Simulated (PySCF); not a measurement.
Intended: C2H5O, charge -1, singlet, geometry from GFN2-xTB (in this run its highest filled SCF level lies above zero, so its values depend strongly on the basis, on diffuse functions most of all), CASSCF(8,6)/STO-3G in PySCF.

Here is a job for PySCF.
```python
from pyscf import gto, scf, mcscf
import numpy

mol = gto.Mole()
mol.atom = '''
    C     1.140799   -0.410478   -0.009101
    C    -0.151040    0.496083   -0.000111
    O    -1.285991   -0.127858    0.012020
    H     0.019122    1.207797    0.901829
    H     0.002732    1.202400   -0.909209
    H     2.050888    0.196714   -0.019148
    H     1.146313   -1.046208    0.876113
    H     1.130325   -1.051473   -0.890466
'''
mol.basis = 'sto-3g'
mol.charge = -1
mol.spin = 0
mol.verbose = 4
mol.build()

mf = scf.RHF(mol)
mf.kernel()
mc = mcscf.CASSCF(mf, 6, 9)
mc.fix_spin_(ss=0.0)
mc.kernel()
occ = numpy.linalg.eigvalsh(mc.fcisolver.make_rdm1(mc.ci, mc.ncas, mc.nelecas))[::-1]
ss = mc.fcisolver.spin_square(mc.ci, mc.ncas, mc.nelecas)[0]
print('natural occupations', occ.round(4), ' <S^2>', round(ss, 4))
```

It wrote (shortened):

```
******** <class 'pyscf.scf.hf.RHF'> ********
method = RHF
initial guess = minao
damping factor = 0
level_shift factor = 0
DIIS = <class 'pyscf.scf.diis.CDIIS'>
diis_start_cycle = 1
diis_space = 8
diis_damp = 0
SCF conv_tol = 1e-09
SCF conv_tol_grad = None
SCF max_cycles = 50
direct_scf = True
direct_scf_tol = 1e-13
Set gradient conv threshold to 3.16228e-05
Initial guess from minao.
init E= -151.608444678494
  HOMO = -0.235233687907741  LUMO = 0.518699868590907  gap/eV = 20.51558
cycle= 1 E= -151.150552502088  delta_E= 0.458  |g|= 0.581  |ddm|= 3.28
  HOMO = 0.321852265759712  LUMO = 0.861470042746494  gap/eV = 14.68375
cycle= 2 E= -151.275376193049  delta_E= -0.125  |g|= 0.197  |ddm|= 1.29
  HOMO = 0.152526344292199  LUMO = 0.903143337055034  gap/eV = 20.42533
cycle= 3 E= -151.288678879074  delta_E= -0.0133  |g|= 0.0478  |ddm|= 0.347
  HOMO = 0.13595002335851  LUMO = 0.894005912888829  gap/eV = 20.62775
cycle= 4 E= -151.289714629351  delta_E= -0.00104  |g|= 0.0125  |ddm|= 0.0873
  HOMO = 0.139377382016885  LUMO = 0.89643228734857  gap/eV = 20.60051
cycle= 5 E= -151.289830350078  delta_E= -0.000116  |g|= 0.00235  |ddm|= 0.0396
  HOMO = 0.139386173312823  LUMO = 0.896165000940405  gap/eV = 20.59300
cycle= 6 E= -151.28983427231  delta_E= -3.92e-06  |g|= 0.000262  |ddm|= 0.00828
  HOMO = 0.139301838688284  LUMO = 0.896204857261308  gap/eV = 20.59638
cycle= 7 E= -151.289834308742  delta_E= -3.64e-08  |g|= 6.41e-05  |ddm|= 0.000611
  HOMO = 0.139329884853989  LUMO = 0.896192597742524  gap/eV = 20.59528
cycle= 8 E= -151.289834310992  delta_E= -2.25e-09  |g|= 1.12e-05  |ddm|= 0.000146
  HOMO = 0.139337726155365  LUMO = 0.896192047746488  gap/eV = 20.59506
cycle= 9 E= -151.289834311091  delta_E= -9.96e-11  |g|= 1.94e-06  |ddm|= 4.24e-05
  HOMO = 0.139337581485625  LUMO = 0.896192000762999  gap/eV = 20.59506
Extra cycle  E= -151.289834311094  delta_E= -2.44e-12  |g|= 8.35e-07  |ddm|= 4.78e-06
converged SCF energy = -151.289834311094
Traceback (most recent call last):
  File "input.py", line 25, in <module>
  File "site-packages/pyscf/mcscf/mc1step.py", line 870, in kernel
  File "site-packages/pyscf/mcscf/casci.py", line 875, in check_sanity
  File "site-packages/pyscf/mcscf/casci.py", line 825, in ncore
AssertionError
```

Diagnose this run.

The active electrons leave an odd number for the core. The run stops with an error: `AssertionError`. Mend: 8 active electrons.
```diff
 mf.kernel()
-mc = mcscf.CASSCF(mf, 6, 9)
+mc = mcscf.CASSCF(mf, 6, 8)
 mc.fix_spin_(ss=0.0)
```
The mended run converges to -151.33071 Eh.
